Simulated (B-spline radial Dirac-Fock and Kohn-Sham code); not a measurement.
## Form factor and incoherent scattering function of W¹⁰⁺

System: the W¹⁰⁺ ion in the configuration [Kr] 4d10 4f14 5s2 5p2.

Level of theory: Dirac-Fock densities; an atomic code on a B-spline grid. f₀ is the Fourier transform of the spherical electron density, S the Waller-Hartree incoherent function, and s = sin θ/λ. The electron scattering factor follows from the Mott-Bethe formula f_e = 0.023934 Å⁻¹·(Z − f₀)/s².

```csv
s (Å⁻¹),f₀,S,f_e (Å)
0,64.000,0.000,–
0.06,63.565,0.432,69.375
0.08,63.231,0.759,40.271
0.1,62.808,1.166,26.787
0.12,62.299,1.646,19.447
0.15,61.387,2.483,13.417
0.19,59.921,3.762,9.334
0.24,57.760,5.516,6.748
0.3,54.824,7.687,5.099
0.37,51.143,10.140,3.996
0.46,46.351,13.051,3.127
0.57,40.831,16.282,2.443
0.7,35.119,19.800,1.899
0.87,29.083,24.004,1.420
1.08,23.624,28.562,1.034
1.34,19.249,33.439,0.730
1.67,16.020,38.693,0.498
2.07,13.454,43.560,0.338
2.57,10.696,47.715,0.229
3.19,7.910,51.190,0.155
3.97,5.853,54.236,0.103
4.93,4.702,56.823,0.068
6.12,3.805,58.959,0.045
```

f₀ starts at the number of electrons, 64, and has fallen to half at s ≈ 0.79 Å⁻¹. The sum of ⟨r²⟩ over the electrons is 16.52 bohr². For an ion f_e diverges as s goes to zero, because of the net charge.

Values without a named source are computed, but for edge energies of neutral atoms, which are taken from tables.
